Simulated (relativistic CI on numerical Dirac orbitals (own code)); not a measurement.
Computed by Dirac-Coulomb-Breit CI, separate exchange-only KLI orbitals for each configuration, model QED, unscaled Slater integrals (own radial code, finite nucleus).

The strongest absorption lines from the ground level of an ion, among the configurations computed and to levels below about 64.5 eV (vacuum wavelength in Å, gf): 211.61 (0.11), 212.15 (0.21), 214.30 (0.035), 217.68 (0.024), 236.40 (0.052), 286.98 (0.038), 337.84 (0.69).

Question: Which ion is it?
A. Ds⁶⁺
B. Fl¹⁰⁺
C. Cn⁸⁺
D. Fl¹²⁺

Answer: B. Fl¹⁰⁺ has 104 electrons and the ground level 6p6 6d4 3P_0; the strongest line goes to 6p6 6d3 7p 3D°_1. The pattern of lines fixes the number of electrons, and along that sequence the line energies rise steadily with the charge (about as its square where n changes within one kind of shell, about linearly where n is kept but much faster in heavy ions where fine structure, which grows about as Z⁴, sets the gap, and irregularly where shells cross), which fixes Z. Configurations outside the model, such as inner-shell arrays, can give stronger lines. At this charge energies of transitions that change n are usually good to better than 1 %, and those within a shell (Δn = 0) to a few per cent. Terms inside the open d or f shell come out 10 to 20 % too wide with unscaled integrals. Levels and lines within the n = 5 or 6 shells can be off by up to 10 % or somewhat more, and those that change n by about 2 %, since core polarisation is missing.

LS names give the leading component of a level, which can be under half, so a name can repeat, a term be missing and a line seem to break the LS rules.

Run time: the run behind this took 4.1 s of wall time on one thread of Arm Neoverse V2. The host was shared with other jobs, which can slow a run.
